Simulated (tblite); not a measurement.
C6H8OP (charge -1).
Atom-mapped SMILES: `[CH3:1][O:2][c:3]1[cH:4][p-:5][c:6]([CH3:7])[cH:8]1` (hydrogens: H9, H10, H11 on C1; H12 on C4; H13, H14, H15 on C7; H16 on C8)
Bond orders are those of one Lewis drawing.

Computed with GFN2-xTB (tblite), gas phase: nudged elastic band of 9 images (0 to 8), spring 0.2 eV/Å², climbing image at the end, force threshold 0.05 eV/Å. The top image wasn't refined or checked by frequencies; at this threshold it can lie a kcal/mol or more above the true saddle point of the method.

The band describes a rotation about C3–O2 (aromatic carbon bearing oxygen, aryl ether oxygen), followed by the dihedral C4–C3–O2–C1, from the optimised start (0°) to a second optimised geometry at 180°.

Q: Give the energy profile along the converged band.

A: 
```
image  dihedral (°)  E (kJ/mol)  C3–O2 (Å)  C4···C1 (Å)  largest true force (eV/Å)
    0             0        0.00      1.409         2.83                       0.01
    1            24        1.99      1.412         2.87                       0.03
    2            48        4.28      1.414         2.96                       0.03
    3            71        4.80      1.415         3.09                       0.03
    4            94        4.82      1.415         3.24                       0.03
    5           116        5.25      1.414         3.40                       0.03
    6           138        6.42      1.414         3.53                       0.04
    7           158        5.73      1.412         3.61                       0.05
    8           180        4.06      1.411         3.64                       0.01
```

Barriers of this band. The top is image 6 at 138°: 6.42 kJ/mol forward and 2.36 kJ/mol back; the end lies 4.06 kJ/mol above the start. The central bond is 0.005 Å longer at the top than at the start.

Q: What rate follows at 200 K for crossing this barrier forward?

A: Taking the electronic barrier for the free energy of activation (no zero-point or entropy terms, transmission 1), rate = (kT/h)·exp(−ΔE/kT) ≈ 9 × 10^10 s⁻¹, whose inverse is 1 × 10^-11 s. An error of 1 kcal/mol in the barrier changes this by a factor of 12, and the method and the loose band can each miss by that much or more. The barrier is only 3.9 kT, where transition-state theory is rough.

Q: How would the two end points share their population at 200 K, from these energies alone?

A: exp(−ΔE/kT) with ΔE = 0.042 eV gives 0.087 for the higher one (end) against 1 for the lower, without vibrational, rotational or degeneracy terms. GFN2-xTB can put conformers this close in the wrong order.

Q: How long is the path, and how are the images spaced?

A: Cartesian distances between aligned neighbours (all atoms, Å): 0.89, 0.88, 0.89, 0.88, 0.85, 0.82, 0.77, 0.74; the sum is 6.73 Å, and the top lies 78 % of the way along.

What follows is the cost of the whole band run. The run took 3.5 s of wall time on one thread of an Intel Xeon Platinum 8488C, shared host with 192 logical CPUs at a one-minute load of 68, and the process peaked at 0.18 GiB of memory.
